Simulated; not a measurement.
Input (SVWN5/def2-TZVPD):

Input:
```yaml
crystal:
  periodic: [false, false, false]
  atoms:
    - {symbol: Sn, position_ang: [-0.00000000, -0.00000000, -0.26145457]}
    - {symbol: O, position_ang: [0.00000000, 0.00000000, 1.63409107]}
basis:
  gaussian:
    orbitals: def2-TZVPD
hamiltonian:
  xc: {name: SVWN5}
total_charge: -1
magnetization: {spin_polarized: true, initial_magnetization: 1}
output: {forces: true}
```

Output:

```
Functional definition: SVWN5
integrals: 0.02 GiB planned
588 factors; their error is unknown
mean field: 0.25 GiB planned
mean field evaluation 1: about -7841.9699 eV, gradient 5.9e1 eV
mean field evaluation 2: about -7787.0318 eV, gradient 1.4e2 eV
mean field evaluation 4: about -7856.2691 eV, gradient 9.3e0 eV
mean field evaluation 8: about -7856.5845 eV, gradient 1.8e0 eV
mean field evaluation 16: about -7856.6048 eV, gradient 2.8e-5 eV
mean field evaluation 32: about -7854.7528 eV, gradient 4.4e0 eV
mean field evaluation 64: about -7856.4355 eV, gradient 4.3e0 eV
mean field -7856.60478551 eV, -288.7249004696 hartree, gradient 1.7e-5 eV, S^2 0.751111; 8 other end points of the search recorded, 0 dependent functions left out
the calculation of the forces begins
reference -7856.60481280 eV, -288.7249014724 hartree; 16, 15 occupied and 80, 81 virtual orbitals, 588 factors
Total energy: -7856.60481280 eV, -288.7249014724 hartree
Atom 0 at    -0.000000    -0.000000    -0.261455 Å, force    -0.000000     0.000000     0.294063 eV/Å
Atom 1 at     0.000000     0.000000     1.634091 Å, force     0.000000    -0.000000    -0.294063 eV/Å
Dipole moment:    -0.000000    -0.000000    -0.599892 e Å
```
